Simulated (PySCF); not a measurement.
# Spin–orbit doublets of 2p levels

Compound: CH₁₀GeOSi₂.
Bonds: C1–O2, O2–Ge3, Ge3–Si4, Si4–Si5. Hydrogens: H6, H7, H8 on C1; H9, H10 on Ge3; H11, H12 on Si4; H13, H14, H15 on Si5.

Method: delta-SCF UKS SCAN, pcX-2 on the ionised atom, pcseg-1 elsewhere, spin-free X2C (PySCF). Vertical ΔSCF values, vacuum level as zero. 2p3/2 and 2p1/2 are the ΔSCF energy of one spin-free 2p hole plus the eigenvalues of a spin–orbit and ligand-field matrix of the shell. The splitting includes the ligand field, and 2p3/2 is the mean of two sublevels.

Question: Give the 2p3/2 and 2p1/2 binding energies and the splitting.

Answer: 
| atom | environment | 2p3/2 (eV) | 2p1/2 (eV) | splitting (eV) | mean of the shell (eV) |
| --- | --- | --- | --- | --- | --- |
| Si4 | SiH2 silicon | 106.32 | 106.94 | 0.62 | 106.52 |
| Si5 | SiH3 silicon | 106.58 | 107.20 | 0.62 | 106.79 |

Question: What are the 1s binding energies of the same atoms?

Answer: Si4 1845.97 eV; Si5 1846.30 eV.

Question: Which Kα1 and Kα2 emission energies and wavelengths follow?

Answer: The photon carries the difference of the 1s-hole and 2p-hole states, both at the ground state's geometry; λ = 12398.42 eV Å/E.

```tsv
atom	Kα1 (eV)	Kα2 (eV)	λ(Kα1) (Å)	λ(Kα2) (Å)
Si4	1739.65	1739.03	7.1270	7.1295
Si5	1739.72	1739.10	7.1267	7.1292
```

Over the 2 silicon sites the 1s value ranges over 0.33 eV, 2p3/2 over 0.26 eV and Kα1, their difference, over 0.07 eV.

Question: And the 1s levels of the other atoms?

Answer: C1 (methoxy carbon) 292.06 eV; O2 (oxygen bonded to C and Ge) 537.36 eV.

No level of germanium is listed. Isolated species at its PBE0-D3(BJ)/def2-SVP geometry (one conformer only).

The values belong to the conformer `[CH3:1][O:2][GeH2:3][SiH2:4][SiH3:5]`: C1–O2–Ge3–Si4 64°, O2–Ge3–Si4–Si5 -55°.

The PySCF run behind this (15 atoms in its input) took 85 s of wall time on one thread of Arm Neoverse N1, with a peak memory of 0.7 GiB. The host was shared, so the time is rough.
